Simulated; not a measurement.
Ionisation ladder of mendelevium, from Md XLV to Md LXVI. Each ion is in the ground configuration listed by NIST, and IE = E(next ion) - E(this ion). Method: scalar-relativistic Kohn-Sham, PBE, spin-polarised, spherical densities, finite nucleus; open shells are filled with parallel spins first (spin-orbit coupling, left out, can overturn this in heavy ions); Fermi nuclear charge, rms radius 5.89 fm (estimated from 0.836 A^(1/3) + 0.57 fm); computed with a radial shooting solver on a logarithmic mesh with Libxc functionals.

| species | configuration | E (hartree) | IE, Delta-SCF (eV) | -e(HOMO) (eV) | HOMO | <r> HOMO (bohr) | IE, NIST (eV) | kind | error (eV) |
|---|---|---|---|---|---|---|---|---|---|
| Md XLV | [Kr] 4d10 4f11 | -34487.6899 | 2233.1 | 2195.1 | 4f down | 0.279 | 2110 | theory | +123.1 |
| Md XLVI | [Kr] 4d10 4f10 | -34405.6261 | 2311.6 | 2273.2 | 4f down | 0.276 | 2200 | theory | +111.6 |
| Md XLVII | [Kr] 4d10 4f9 | -34320.6779 | 2390.9 | 2352.1 | 4f down | 0.274 | 2290 | theory | +100.9 |
| Md XLVIII | [Kr] 4d10 4f8 | -34232.8130 | 2471.1 | 2432.0 | 4f down | 0.272 | 2390 | theory | +81.1 |
| Md XLIX | [Kr] 4d10 4f7 | -34142.0000 | 2572.1 | 2531.9 | 4f up | 0.269 | 2480 | theory | +92.1 |
| Md L | [Kr] 4d10 4f6 | -34047.4762 | 2655.3 | 2614.7 | 4f up | 0.267 | 2580 | theory | +75.3 |
| Md LI | [Kr] 4d10 4f5 | -33949.8944 | 2739.5 | 2698.4 | 4f up | 0.265 | 2680 | theory | +59.5 |
| Md LII | [Kr] 4d10 4f4 | -33849.2213 | 2824.5 | 2783.0 | 4f up | 0.263 | 2760 | theory | +64.5 |
| Md LIII | [Kr] 4d10 4f3 | -33745.4246 | 2910.3 | 2868.5 | 4f up | 0.261 | 2860 | theory | +50.3 |
| Md LIV | [Kr] 4d10 4f2 | -33638.4723 | 2997.0 | 2954.8 | 4f up | 0.259 | 2950 | theory | +47.0 |
| Md LV | [Kr] 4d10 4f1 | -33528.3338 | 3084.5 | 3042.0 | 4f up | 0.257 | 3050 | theory | +34.5 |
| Md LVI | [Kr] 4d10 | -33414.9795 | 3554.2 | 3516.9 | 4d | 0.278 | 3513 | theory | +41.2 |
| Md LVII | [Kr] 4d9 | -33284.3646 | 3635.3 | 3597.8 | 4d down | 0.277 | 3592 | theory | +43.3 |
| Md LVIII | [Kr] 4d8 | -33150.7692 | 3716.7 | 3679.1 | 4d down | 0.275 | 3675 | theory | +41.7 |
| Md LIX | [Kr] 4d7 | -33014.1816 | 3798.4 | 3760.6 | 4d down | 0.274 | 3762 | theory | +36.4 |
| Md LX | [Kr] 4d6 | -32874.5929 | 3880.2 | 3842.4 | 4d down | 0.272 | 3845 | theory | +35.2 |
| Md LXI | [Kr] 4d5 | -32731.9980 | 3983.9 | 3945.0 | 4d up | 0.271 | 3926 | theory | +57.9 |
| Md LXII | [Kr] 4d4 | -32585.5927 | 4068.2 | 4029.1 | 4d up | 0.270 | 4109 | theory | -40.8 |
| Md LXIII | [Kr] 4d3 | -32436.0892 | 4152.8 | 4113.5 | 4d up | 0.268 | 4194 | theory | -41.2 |
| Md LXIV | [Kr] 4d2 | -32283.4762 | 4237.7 | 4198.3 | 4d up | 0.267 | 4286 | theory | -48.3 |
| Md LXV | [Kr] 4d1 | -32127.7449 | 4322.6 | 4283.2 | 4d up | 0.266 | 4371 | theory | -48.4 |
| Md LXVI | [Kr] | -31968.8907 | 4851.0 | 4813.5 | 4p | 0.267 | 4720 | theory | +131.0 |

Reference values: NIST Atomic Spectra Database (exp. = measured, semi-emp. = semi-empirical, theory = theoretical value adopted there). The ionisation energy per charge of the ion left behind rises most, in proportion, at Md LVI ([Kr] 4d10), from 56.082 to 63.468 eV. Open shells are spherical and high-spin; term and fine-structure splittings are not resolved. Spin-orbit splitting is averaged out at the scalar-relativistic level.

Time and hardware: 23 timed runs behind this took 0.16 to 0.21 s of wall time each (median 0.19 s), on one thread (processor not recorded).
